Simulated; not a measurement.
Question: These are the eigenvalues of the occupied orbitals of an atom or ion with whole-number occupations (eV). Calculated with a radial shooting solver on a logarithmic mesh with Libxc functionals: scalar-relativistic Kohn-Sham, r2SCAN, spin-unpolarised, spherical densities, finite nucleus; meta-GGA in the generalised Kohn-Sham scheme; Fermi nuclear charge, rms radius of each element as measured or else 0.836 A^(1/3) + 0.57 fm.

orbital  eigenvalue
1s        -98700.92
2s        -18032.57
2p        -15297.75
3s        -4459.594
3p        -3683.174
3d        -2936.452
4s        -1095.069
4p        -839.8340
4d        -557.6215
4f        -250.5991
5s        -236.5244
5p        -162.0952
5d         -78.5432
6s         -51.5407
6p         -34.7675

Which element is it, and in what charge state? The configuration may be excited.

Answer: Z = 86, radon, charge +3: Rn3+ in [Hg] 6p3. The list shows which subshells hold electrons but not how many an open one holds; the 1s level, -3627.2 hartree, gives Z - s = 85.2 by -(Z - s)^2/2, which with screening and relativity narrows Z to a few neighbours, and the depths of the outer levels then fix element, charge and occupations together.

Time and hardware: the run behind this took 0.15 s (wall time) on one thread (processor not recorded).
